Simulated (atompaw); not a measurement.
Pseudopotential generation for H: PAW (atompaw), PBE, scalar-relativistic.

Input for atompaw 4.2.0.5:

```
H 1
GGA-PBE scalarrelativistic loggrid 1500 logderivrange -3 5 201
1 0 0 0 0 0
1 0 0.5
0 0 0
v
1
1.15 0.85 1.05 0.80
y
-0.5
n
y
0.05
y
0.55
n
custom rrkj gramschmidtortho besselshape
2 0.5 vpsmatchnc
1.15
1.15
1.15
1.15
PWSCFOUT
UPFDX 0.0125d0 UPFXMIN -7.d0 UPFZMESH 1.d0
END
```

Command:

```bash
atompaw < H.input > H.log
```

Output (summary file):

```
[... start of the log left out ...]
   1  0      5.0000000E-01 -9.3202641E-01

 Total energy
   Total                    :       -0.56789381290237
   Valence                  :       -0.56789381290237

 PAW parameters:
       lmax =            1
         rc =    1.1438869085454759
        irc =          827
   rc_shape =   0.84897207381629547
    rc_vloc =    1.0467353449525274
    rc_core =   0.79672474328991139
   Vloc: VPS match (norm-conservation) with l= 2;e=   5.0000E-01
   Projector type: RRKJ pseudization + Gram-Schmidt ortho.
   Bessel compensation charge shape zeroed at   8.4897E-01

 Number of basis functions     4
 No.   n  nodes  l      Energy         Cp coeff         Occ
  1    1    0    0   -0.9320264E+00  0.1000000E+01  0.5000000E+00
  2  999    1    0   -0.5000000E+00 -0.1282955E-02  0.0000000E+00
  3  999    0    1    0.5000000E-01  0.1000000E+01  0.0000000E+00
  4  999    1    1    0.5500000E+00  0.7402762E-02  0.0000000E+00

 Eigenvalues of overlap operator (in the basis of projectors):
    1       -8.26397730E+02
    2        6.89665659E-01
    3        6.70543528E+00
    4        5.52791201E+02

The overlap operator has at least one negative eigenvalue!
It might be not positive definite...
Program is stopping.
This probably means that your projectors are too similar
or that your PAW basis is incomplete.
Advice: try to change your input parameters (f.i. : reference energies).
```

The run stopped because the overlap operator built from these waves and projectors is not positive definite.

The run took about 0.17 s on one core of a shared server CPU.
